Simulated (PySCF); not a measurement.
## Radial density of Cf⁵⁶⁺ (californium, charge +56)

PW91, [Kr] 4d6, high-spin 5D determinant. Calculation: PySCF 2.14, in an uncontracted even-tempered set (17 s from 8.3 bohr⁻², ratio 2.5; 11 p from 11 bohr⁻², ratio 2.5; 8 d from 11 bohr⁻², ratio 2.5; 4 f from 48 bohr⁻², ratio 2.7; 3 g from 72 bohr⁻², ratio 2.7); the non-relativistic Hamiltonian (point nucleus).

| r (bohr) | 4πr²ρ (e/bohr) | 4πr²(ρα − ρβ) |
| --- | --- | --- |
| 0.000291 | 0.6871 | 0.0000 |
| 0.000490 | 1.869 | 0.0000 |
| 0.000825 | 4.954 | 0.0000 |
| 0.00139 | 12.55 | -0.0001 |
| 0.00233 | 29.51 | -0.0002 |
| 0.00392 | 61.21 | -0.0004 |
| 0.00660 | 103.3 | -0.0005 |
| 0.0111 | 127.6 | 0.0040 |
| 0.0187 | 119.4 | 0.0707 |
| 0.0314 | 150.5 | 0.7262 |
| 0.0528 | 180.0 | 4.1099 |
| 0.0889 | 156.9 | 7.4999 |
| 0.149 | 134.0 | -0.0395 |
| 0.251 | 70.96 | 17.3070 |
| 0.423 | 23.68 | 5.5846 |
| 0.711 | 0.1739 | 0.0486 |

A non-relativistic calculation at this Z misses sizeable relativistic shifts. Spin-orbit coupling is strong in this species (close to jj coupling), so the high-spin LS determinant is a model state, not a physical level.

Q: Where is the radial spin density 4πr²(ρα − ρβ) most negative, and why is it negative at all?

A: Around r = 0.149 bohr, down to -0.0395 e/bohr: exchange with the open shell polarises the paired shells in an unrestricted calculation.
